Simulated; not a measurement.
Species: Cd2+. Configuration: [Ar] 3d10 4s1.75 4p6 4d10 5d0.25 (fractional occupations, a model configuration).

Calculated with a radial shooting solver on a logarithmic mesh with Libxc functionals: Dirac Kohn-Sham, PBE, spin-unpolarised, spherical densities, finite nucleus; open shells are shared between the two j in proportion to 2j + 1; Fermi nuclear charge, rms radius 4.6087 fm.

Energy parts (eV):
part                       energy
total                 -152216.428
kinetic                159606.251
electron-nucleus      -368314.262
Hartree                 60684.300
exchange-correlation    -4192.718

Orbitals (lengths in bohr, moments of r in powers of bohr; <r^-3> diverges for s and p1/2):
orbital  occ.  eigenvalue (eV)   <r^-3>   <1/r>  small-component weight
1s1/2       2        -26530.88        -   50.64                3.10e-02
2s1/2       2        -3956.599        -   11.69                6.51e-03
2p1/2       2        -3684.995        -   11.67                6.53e-03
2p3/2       4        -3492.519     3751   10.94                6.25e-03
3s1/2       2        -755.5244        -   4.105                1.85e-03
3p1/2       2        -646.6551        -   4.011                1.79e-03
3p3/2       4        -612.2795    681.8   3.832                1.72e-03
3d3/2       4        -419.6053    105.6   3.671                1.60e-03
3d5/2       6        -412.6205    99.09   3.625                1.58e-03
4s1/2    1.75        -127.6205        -   1.583                4.78e-04
4p1/2       2         -92.6698        -   1.463                4.20e-04
4p3/2       4         -86.8159    116.0   1.405                3.98e-04
4d3/2       4         -33.2930    11.45   1.094                2.56e-04
4d5/2       6         -32.5566    10.61   1.079                2.50e-04
4f5/2       0          -4.7528  0.01132  0.1759                6.76e-06
4f7/2       0          -4.7526  0.01129  0.1758                6.76e-06
5s1/2       0         -22.5854        -  0.5269                6.91e-05
5p1/2       0         -16.0407        -  0.4347                4.78e-05
5p3/2       0         -15.5386    10.00  0.4210                4.54e-05
5d3/2     0.1          -8.1747   0.6834  0.2703                2.16e-05
5d5/2    0.15          -8.1306   0.6498  0.2689                2.16e-05

The highest occupied level is 5d5/2 at -8.131 eV. The configuration is held as typed, so some empty levels lie below it. Summed over all electrons, <r^2> = 34.85 bohr^2, which gives a Langevin (diamagnetic) susceptibility term of -27.6 x 10^-6 cm^3/mol. The electron density at the nucleus is 1.594e+05 e/bohr^3. The density falls to 0.001 e/bohr^3 at r = 3.36 bohr.

Timing: the calculation behind this needed 0.11 s of wall time on one thread (processor not recorded).
